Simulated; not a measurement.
Relaxed structures of CH$_{3}$BSSi, singlet (PBE0-D4/def2-TZVP; forces vanish, vibrations not checked; lower isomers may exist, and structures with a doubtful reference or unclear bonds are left out; Å). Computed with an electronic-structure code (basis: def2-TZVPP); correlated methods freeze the cores.

**Question.** Rank them by CCSD(T) energy, lowest first, and give each one's height above the lowest. Links in brackets join atoms within 1.22 times the sum of their covalent radii (1.1 for two metals). (Judge from chemistry; the value comes from the calculation.)
A.
CH₃BSSi ([BH2][C]1[Si][SH]1)
```
7
angstrom
B -0.7142 0.4165 0.2606
Si 0.1247 -2.5507 0.8390
C -0.0997 -0.9448 0.2143
S 1.1829 -1.5160 -0.9594
H -0.4704 1.2625 -0.5510
H -1.4816 0.6498 1.1520
H 0.4640 -1.9994 -2.0004
```
B.
CH₃BSSi ([SH][C]1[BH][SiH]1)
```
7
angstrom
B -0.1293 1.0575 -0.2654
Si 1.1173 1.3655 1.0857
C 0.7040 -0.0898 0.2160
S 0.9363 -1.7528 -0.0684
H -0.9824 1.3695 -1.0270
H 2.0998 1.6534 2.1648
H 0.0234 -1.9323 -1.0435
```
C.
CH₃BSSi ([SH2][C]1[BH][Si]1)
```
7
angstrom
B -0.4134 0.9627 0.5304
Si 1.2078 0.7210 1.6166
C 0.1946 -0.3562 0.5858
S -0.1404 -1.9493 0.0907
H 1.0614 -2.5775 -0.0498
H -1.3240 1.5308 0.0180
H -0.3337 -1.9110 -1.2539
```

**Answer.** Computed: A (0.000 eV), B (0.364 eV), C (1.787 eV). Heights count from the lowest.

T1 diagnostic: at most 0.018.

For scale, one of the runs: CCSD(T)/def2-TZVPP, 188 basis functions, launched by `dft run in.yaml --threads 2 --pin off --events-out ev --progress --plain --max-ram 4352MiB`. Hardware: 2 CPU threads of an Arm Neoverse V2, shared host. Wall time 40 s; peak host memory 1.8 GiB.
